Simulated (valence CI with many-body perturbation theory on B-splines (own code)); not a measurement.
Hyperfine factors and g values of Bh⁹³⁺

Calculated by relativistic CI+MBPT: four valence electrons over a frozen Dirac-Fock core [Ne], a basis of 11 s, 11 p, 10 d, 8 f, 5 g, 2 h functions for each j, with the one-electron correlation potential Σ1 (screened to all orders), the two-electron term Σ2, the three-electron term Σ3, Breit, model QED; selected single and double excitations, second order for the rest, scaled by the run's own slope (own B-spline code, finite nucleus).

The last digits are not significant, and no measured levels were compared; by estimate large intervals hold to a few tenths of a per cent, small ones and those within an open d or f shell to about a per cent. Among the levels kept, up to 690 cm⁻¹ of a level comes from second order outside the variational space, and about a tenth of that is noise between levels of different J, which matters for small intervals.

A/g_I is the dipole constant over the nuclear g factor μ/I (μ in nuclear magnetons, uniformly magnetised nucleus), B/Q the quadrupole constant per barn. Both hold the static response of the core; the bare values leave it out. Large factors of s and p1/2 electrons are usually good to 5 to 10 %; those of open d and f shells near neutrality can be off by tens of per cent, and small factors of p3/2, d and f electrons come from cancelling terms and can be off by a factor of two or in sign, in half-filled shells by more. B is blank for J = 1/2, where it vanishes, and for nearly pure S terms. Energies count from the lowest level. Levels with J = 0 are left out.

Levels are named by their leading jj configuration (3d3/2^4 stands for four electrons in 3d with j = 3/2), which in mixed levels can hold well under half, so a name can repeat and another be missing. Letters in brackets count levels of one name in rising energy.

```csv
Level,E (eV),g,A/g_I (MHz),A/g_I bare,B/Q (MHz/b),B/Q bare
(3s^2 3p1/2 3p3/2) J=1,2300.7,1.474,-3900000,-3840000,911000,903000
(3s^2 3p1/2 3p3/2) J=2,2313.3,1.134,5500000,5430000,1780000,1760000
(3s 3p1/2^2 3p3/2) J=2,2616.0,1.453,1.23e+07,1.21e+07,1730000,1720000
(3s 3p1/2^2 3p3/2) J=1,2648.7,1.020,-8880000,-8710000,728000,723000
(3s^2 3p1/2 3d3/2) J=2,2652.6,0.753,5460000,5400000,412000,418000
(3s^2 3p1/2 3d3/2) J=1,2741.6,0.912,-6490000,-6360000,418000,417000
(3s 3p1/2^2 3d3/2) J=1,2976.5,0.460,-1.14e+07,-1.12e+07,167000,171000
(3s 3p1/2^2 3d3/2) J=2,2989.6,1.077,1.23e+07,1.21e+07,331000,338000
(3s^2 3p1/2 3d5/2) J=2,3128.2,1.264,-3000000,-2950000,265000,266000
(3s^2 3p1/2 3d5/2) J=3,3132.7,1.081,3400000,3360000,300000,302000
(3s 3p1/2^2 3d5/2) J=3,3444.7,1.308,8130000,8000000,292000,294000
(3s 3p1/2^2 3d5/2) J=2,3469.3,1.030,-7790000,-7640000,239000,241000
(3s^2 3p3/2^2) J=2,4629.8,1.301,820000,812000,48400,47900
(3s 3p1/2 3p3/2^2) J=2 [a],4896.5,1.490,6220000,6120000,127000,126000
(3s 3p1/2 3p3/2^2) J=3,4928.7,1.288,1.12e+07,1.11e+07,99100,98400
(3s 3p1/2 3p3/2^2) J=2 [b],4958.2,1.105,2170000,2150000,-5690,-5290
(3s 3p1/2 3p3/2^2) J=1 [a],4964.1,1.214,5430000,5350000,-1110000,-1100000
(3s 3p1/2 3p3/2^2) J=1 [b],4990.9,1.301,1.18e+07,1.16e+07,1070000,1060000
(3s^2 3p3/2 3d3/2) J=3,5017.1,1.052,1140000,1140000,2060000,2050000
(3s^2 3p3/2 3d3/2) J=1,5038.7,1.130,1370000,1360000,-960000,-953000
(3s^2 3p3/2 3d3/2) J=2,5042.2,1.037,-655000,-626000,-81900,-81100
(3s 3p1/2 3p3/2 3d3/2) J=2 [a],5231.7,1.065,2410000,2380000,-117000,-116000
(3s 3p1/2 3p3/2 3d3/2) J=1 [a],5242.3,1.071,3720000,3680000,-823000,-819000
(3s 3p1/2 3p3/2 3d3/2) J=3 [a],5251.6,1.090,7070000,6970000,799000,795000
(3s 3p1/2 3p3/2 3d3/2) J=4,5279.8,1.110,8890000,8760000,2030000,2020000
(3s 3p1/2 3p3/2 3d3/2) J=2 [b],5283.7,1.251,6890000,6790000,-95000,-96800
(3s 3p1/2 3p3/2 3d3/2) J=2 [c],5298.7,0.898,6140000,6060000,-626000,-618000
(3s 3p1/2 3p3/2 3d3/2) J=3 [b],5316.4,1.078,5210000,5140000,1290000,1280000
(3s 3p1/2 3p3/2 3d3/2) J=1 [b],5325.6,1.221,1.76e+07,1.73e+07,562000,559000
(3s 3p1/2 3p3/2 3d3/2) J=3 [c],5328.3,1.063,3350000,3310000,1710000,1700000
(3s 3p1/2 3p3/2 3d3/2) J=1 [c],5330.4,1.140,1.72e+07,1.69e+07,443000,441000
(3s 3p1/2 3p3/2 3d3/2) J=2 [d],5339.6,1.211,1230000,1220000,1040000,1030000
(3s 3p1/2 3p3/2 3d3/2) J=2 [e],5371.2,0.983,-782000,-752000,97600,101000
(3s 3p1/2 3p3/2 3d3/2) J=1 [d],5379.7,0.994,-2980000,-2920000,-697000,-693000
```

Timing: the run behind this took 97 s of wall time on one thread of Arm Neoverse V2. The host was shared with other jobs.
